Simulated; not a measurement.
Reaction (formal exchange of groups at the Si–C bond): `NCC[SiH2]N` + `CCF` → `N[SiH2]CCF` + `CCN`

Isolated molecules relaxed with PBE0-D4/def2-TZVP; ΔE leaves out vibrations. CCSD(T)/CBS adds triple-zeta CCSD(T) − MP2 to the extrapolated MP2 energy (def2 sets, frozen cores). DFT in def2-TZVPP. B3LYP here is the variant with VWN-RPA as its local correlation; programs differ in this. One conformer a species, not always the lowest.

| level | ΔE (kJ/mol) | difference from CCSD(T)/CBS |
| --- | --- | --- |
| r2SCAN-D4 | -1.8 | -1.3 |
| PBE0-D4 | -1.2 | -0.7 |
| B3LYP-D4 | -0.9 | -0.4 |
| ωB97X-V | -1.3 | -0.8 |
| ωB97M-V | -1.1 | -0.6 |
| PBE | -2.6 | -2.1 |
| PBE0 | -2.2 | -1.7 |
| B3LYP | -2.4 | -1.9 |
| HF/def2-TZVPP | -1.7 | -1.2 |
| SCS-MP2/def2-TZVPP | -0.8 | -0.3 |
| CCSD/def2-TZVPP | -1.2 | -0.7 |
| CCSD(T)/def2-TZVPP | -1.1 | -0.6 |
| SCS-MP2/def2-QZVPP | -0.4 | 0.1 |
| HF/CBS(def2) | -1.6 | -1.1 |
| MP2/CBS(def2) | 0.1 | 0.6 |
| CCSD/CBS(def2) | -0.6 | -0.1 |
| CCSD(T)/CBS | -0.5 | 0 |

Largest T1 diagnostic among the species: 0.010.

CCSD(T)/CBS has its own doubt, a few kJ/mol and more with outer-core shells, so smaller differences from it don't rank the levels.

Wall times of runs on species here (8 to 15 atoms): PBE0-D4/def2-TZVPP single point (4 runs), 1.2 to 4 s each; CCSD(T)/def2-TZVPP single point (4 runs), 9.5 s to 18 min each. They ran on 2 to 4 threads of Arm Neoverse V1 (where recorded). Some hosts were shared with other jobs. The program was a development build.
